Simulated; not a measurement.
Effect of the nuclear size on the mendelevium ion Md2+, [Rn] 5f13. Calculated with a radial shooting solver on a logarithmic mesh with Libxc functionals: Dirac Kohn-Sham, LDA (Slater exchange, Perdew-Wang correlation), spin-unpolarised, spherical densities, finite nucleus; open shells fill j = l - 1/2 first; Fermi nuclear charge, rms radius 5.89 fm. The rms radius is varied about that value; shifts are against it.

rms radius (fm) = 4.914: total energy shift (eV) -272; density at nucleus (e/bohr^3) 1.503e+07; 1s1/2 shift (meV) -102000; 2s1/2 shift (meV) -19100; 5p1/2 shift (meV) -37.9; 6s1/2 shift (meV) -70.8; 6p1/2 shift (meV) -6.25; 5f7/2 shift (meV) 4.01; 7s1/2 (empty) shift (meV) -9.52
rms radius (fm) = 5.6741: total energy shift (eV) -62.0; density at nucleus (e/bohr^3) 1.358e+07; 1s1/2 shift (meV) -23200; 2s1/2 shift (meV) -4330; 5p1/2 shift (meV) -8.64; 6s1/2 shift (meV) -16.1; 6p1/2 shift (meV) -1.43; 5f7/2 shift (meV) 0.912; 7s1/2 (empty) shift (meV) -2.17
rms radius (fm) = 5.8921: total energy shift (eV) 0; density at nucleus (e/bohr^3) 1.322e+07; 1s1/2 shift (meV) 0.000; 2s1/2 shift (meV) 0.000; 5p1/2 shift (meV) 0.000; 6s1/2 shift (meV) 0.000; 6p1/2 shift (meV) 0.000; 5f7/2 shift (meV) 0.000; 7s1/2 (empty) shift (meV) 0.000
rms radius (fm) = 6.1396: total energy shift (eV) 71.2; density at nucleus (e/bohr^3) 1.284e+07; 1s1/2 shift (meV) 26700; 2s1/2 shift (meV) 4980; 5p1/2 shift (meV) 9.95; 6s1/2 shift (meV) 18.5; 6p1/2 shift (meV) 1.64; 5f7/2 shift (meV) -1.05; 7s1/2 (empty) shift (meV) 2.49
rms radius (fm) = 7.2473: total energy shift (eV) 400; density at nucleus (e/bohr^3) 1.141e+07; 1s1/2 shift (meV) 150000; 2s1/2 shift (meV) 27900; 5p1/2 shift (meV) 56.1; 6s1/2 shift (meV) 104; 6p1/2 shift (meV) 9.26; 5f7/2 shift (meV) -5.89; 7s1/2 (empty) shift (meV) 13.9

Slopes of the eigenvalues against <r^2> in GHz/fm^2, as finite differences over the two radii next to the reference (eigenvalue slopes, not the field-shift constants of lines): 1s1/2 2200000, 2s1/2 409000, 5p1/2 817, 6s1/2 1520, 6p1/2 135, 5f7/2 -86.2, 7s1/2 (empty) 205.

Timing: 5 timed runs behind this needed 0.17 s of wall time each, on one thread (processor not recorded).
